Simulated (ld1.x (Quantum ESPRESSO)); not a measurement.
Results of a calculation; reference values are marked as such.
# Pseudopotentials across the periodic table

Generated with ld1.x 7.5 (TM, RRKJ, ultrasoft, PAW), atompaw 4.2 or ONCVPSP 4.0.1. The cutoff is in Ry: for ld1.x and atompaw files where the sum of valence levels is converged to 10 mRy in a Bessel basis, for ONCV files where the hardest occupied wave has 1 mHa per electron of residual kinetic energy. The error is the largest all-electron minus pseudo excitation energy over each file’s own test configurations (ionisations up to +4, promotions, holes and added fractions of an electron), all of which were solved. The labels leave out finer settings (local radius, basis sizes, second energies), which also bear on the numbers. Spin-polarised tests are not counted. The rows are a selection from randomly drawn settings: files with unsolved tests, undetermined cutoffs or missed reference levels are left out.

A true bound ghost makes a file unfit for plane-wave use even where its test errors are small: the radial tests pick states by their node count and pass the ghost by.

```csv
element,potential,cutoff (Ry),largest error (meV),bound ghosts
K,"TM, LDA (PZ), scalar-relativistic, rc 2.70/4.20/4.20 (spd), local d, core correction yes, reference 4s1 4p0",6,-8.5,s
Sc,"TM, Wu–Cohen, scalar-relativistic, rc 2.55/1.46/2.90/3.00 (spdf), local d, core correction yes, reference 3p6 3d1 4s1 4p0",35,-689,s
Sc,"PAW, LDA (PZ), scalar-relativistic, rc 1.75/1.90/3.10 (spd), local smoothed, core correction yes, reference 3s2 3p6 3d1 4s2 4p0",25,-9.1,none
Yb,"TM, PBEsol, scalar-relativistic, rc 3.40/3.50/3.00 (spd), local p, core correction yes, reference 5d1 6s2 6p0",15,-100,none
Ir,"ultrasoft, PBE, scalar-relativistic, rc 2.30/3.75/1.55 (spd), local smoothed, core correction no, reference 5d7 6s2 6p0",45,+132,"p, s"
Tl,"ultrasoft, PBEsol, scalar-relativistic, rc 2.15/2.40/1.15 (spd), local smoothed, core correction yes, reference 5d10 6s2 6p0",80,-39,"s, p"
U,"RRKJ, PBEsol, scalar-relativistic, rc 3.70/4.15/2.50/1.85 (spdf), local s, core correction no, reference 5f3 6d1 7s2 7p0",60,+388,none
```

(1) Fill in the row for Te: TM, PBE, scalar-relativistic, rc 1.95/2.10/1.25 (spd), local s, core correction no, reference 4d10 5s1 5p5.

(2) Fill in the row for Hg: TM, PBE, scalar-relativistic, rc 2.10/2.40/1.30 (spd), local s, core correction no, reference 5d10 6s2 6p0.

Answers

(1) cutoff 110 Ry, largest error -353 meV, bound ghosts: none.

(2) cutoff 70 Ry, largest error -85 meV, bound ghosts: none.

Run times: 9 timed runs behind this took 1.2 to 3.9 s of wall time each (median 2.1 s), on one thread (processor not recorded).
